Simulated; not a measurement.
All-electron atom: Sg+ in [Rn] 5f14 6d3 7s2 (the NIST ground configuration).

Calculated with a radial shooting solver on a logarithmic mesh with Libxc functionals: scalar-relativistic Kohn-Sham, AM05, spin-polarised, spherical densities, finite nucleus; open shells are filled with parallel spins first (spin-orbit coupling, left out, can overturn this in heavy ions); Fermi nuclear charge, rms radius 5.97 fm (estimated from 0.836 A^(1/3) + 0.57 fm).

Energy parts (eV):
| part | energy |
|---|---|
| total | -1100326.69 |
| kinetic | 1393475.07 |
| electron-nucleus | -2875910.76 |
| Hartree | 398335.87 |
| exchange-correlation | -16226.86 |

Orbitals (lengths in bohr, moments of r in powers of bohr; <r^-3> diverges for s and p1/2):
| orbital | occ. | eigenvalue (eV) | <1/r> | <r^2> | <r^-3> |
|---|---|---|---|---|---|
| 1s up | 1 | -165598.5 | 163.1 | 0.0001704 | - |
| 1s down | 1 | -165598.5 | 163.1 | 0.0001704 | - |
| 2s up | 1 | -32833.31 | 38.53 | 0.002495 | - |
| 2s down | 1 | -32833.24 | 38.53 | 0.002495 | - |
| 2p up | 3 | -25604.87 | 29.08 | 0.002456 | 89130 |
| 2p down | 3 | -25604.82 | 29.08 | 0.002456 | 89130 |
| 3s up | 1 | -8661.638 | 13.92 | 0.01611 | - |
| 3s down | 1 | -8661.614 | 13.92 | 0.01611 | - |
| 3p up | 3 | -6715.302 | 11.34 | 0.01855 | 22900 |
| 3p down | 3 | -6715.278 | 11.34 | 0.01855 | 22900 |
| 3d up | 5 | -5388.731 | 10.31 | 0.01570 | 2178 |
| 3d down | 5 | -5388.689 | 10.31 | 0.01570 | 2178 |
| 4s up | 1 | -2394.997 | 6.107 | 0.07236 | - |
| 4s down | 1 | -2394.947 | 6.107 | 0.07236 | - |
| 4p up | 3 | -1763.361 | 5.112 | 0.08883 | 6475 |
| 4p down | 3 | -1763.313 | 5.112 | 0.08883 | 6475 |
| 4d up | 5 | -1258.112 | 4.595 | 0.09577 | 576.0 |
| 4d down | 5 | -1258.055 | 4.595 | 0.09577 | 576.0 |
| 4f up | 7 | -767.1537 | 4.249 | 0.08822 | 134.5 |
| 4f down | 7 | -767.1013 | 4.249 | 0.08822 | 134.5 |
| 5s up | 1 | -587.8954 | 2.869 | 0.2859 | - |
| 5s down | 1 | -587.7840 | 2.869 | 0.2859 | - |
| 5p up | 3 | -380.8485 | 2.392 | 0.3767 | 1769 |
| 5p down | 3 | -380.7526 | 2.392 | 0.3767 | 1768 |
| 5d up | 5 | -202.2049 | 2.024 | 0.4968 | 135.0 |
| 5d down | 5 | -202.1056 | 2.024 | 0.4964 | 135.0 |
| 5f up | 7 | -38.9537 | 1.519 | 0.8875 | 19.72 |
| 5f down | 7 | -38.6321 | 1.525 | 0.8741 | 19.88 |
| 6s up | 1 | -100.1114 | 1.243 | 1.306 | - |
| 6s down | 1 | -99.4911 | 1.249 | 1.294 | - |
| 6p up | 3 | -49.9866 | 0.9495 | 2.107 | 293.3 |
| 6p down | 3 | -48.7107 | 0.9588 | 2.073 | 300.8 |
| 6d up | 3 | -12.6019 | 0.5977 | 5.287 | 10.41 |
| 6d down | 0 | -10.7748 | 0.5908 | 5.609 | 10.33 |
| 7s up | 1 | -14.8187 | 0.4586 | 8.439 | - |
| 7s down | 1 | -13.2455 | 0.4417 | 9.085 | - |
| 7p up | 0 | -7.0586 | 0.3208 | 17.04 | 29.55 |
| 7p down | 0 | -6.3642 | 0.2999 | 19.08 | 23.70 |

The highest occupied level is 6d up at -12.602 eV. Spin moment in Bohr magnetons: 3. The electron density at the nucleus is 2.334e+07 e/bohr^3 (large components only). The density falls to 0.001 e/bohr^3 at r = 4.43 bohr. For comparison, the ionisation energy in NIST's Atomic Spectra Database is 17.1 eV (semi-empirical). In exact Kohn-Sham theory the highest level is minus the ionisation energy, but local and semilocal functionals leave it too shallow, through self-interaction and a potential that decays too fast; potentials with the right tail come closer.

Timing: the run behind this took 0.52 s of wall time on one thread of Arm Neoverse N1. The host was shared, so the time is rough.
